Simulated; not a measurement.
```yaml
crystal:
  periodic: [false, false, false]
  atoms:
    - {symbol: Al, position_ang: [1.144214, 2.011360, 0.811940]}
    - {symbol: H, position_ang: [2.754851, 2.005652, 0.796687]}
    - {symbol: H, position_ang: [0.331247, 3.338893, 0.676378]}
    - {symbol: C, position_ang: [0.137900, 0.240286, 0.703480]}
    - {symbol: C, position_ang: [-0.145412, -0.218050, -0.677730]}
    - {symbol: C, position_ang: [-0.922016, -1.593026, -0.644791]}
    - {symbol: H, position_ang: [-0.786107, 0.344432, 1.309747]}
    - {symbol: H, position_ang: [0.715690, -0.513273, 1.313070]}
    - {symbol: H, position_ang: [0.809513, -0.364614, -1.269298]}
    - {symbol: H, position_ang: [-0.769658, 0.506542, -1.171441]}
    - {symbol: H, position_ang: [-1.840818, -1.461714, -0.111271]}
    - {symbol: H, position_ang: [-1.127004, -1.900399, -1.697204]}
    - {symbol: H, position_ang: [-0.318396, -2.344126, -0.115067]}
basis:
  gaussian: {orbitals: "6-31++G**"}
hamiltonian: {xc: {name: PBE0}, dispersion: d3bj}
```

```sh
$ dft run in.yaml --threads 4 --pin off --events-out ev --progress --plain --max-ram 3916MiB
```

It prints (some lines left out):

```
Functional definition: PBE0
1433 factors; their error is unknown
mean field evaluation 1: about -9834.1254 eV, gradient 7.1e1 eV
mean field evaluation 2: about -9807.6277 eV, gradient 1.1e2 eV
mean field evaluation 4: about -9846.7293 eV, gradient 5.8e0 eV
mean field evaluation 8: about -9846.8080 eV, gradient 7.6e-2 eV
mean field evaluation 16: about -9846.8171 eV, gradient 2.4e-5 eV
mean field -9846.81708890 eV, -361.8638536048 hartree, gradient 2.4e-5 eV, S^2 0.000000; 0 other end points of the search recorded, 0 dependent functions left out
reference -9846.81715964 eV, -361.8638562042 hartree; 20, 20 occupied and 114, 114 virtual orbitals, 1433 factors
Total energy: -9847.01895250 eV, -361.8712719552 hartree
```

It took 1.4 s on 4 threads of Intel Xeon Platinum 8259CL on a shared host.

The 6-31G sets use Cartesian d functions.
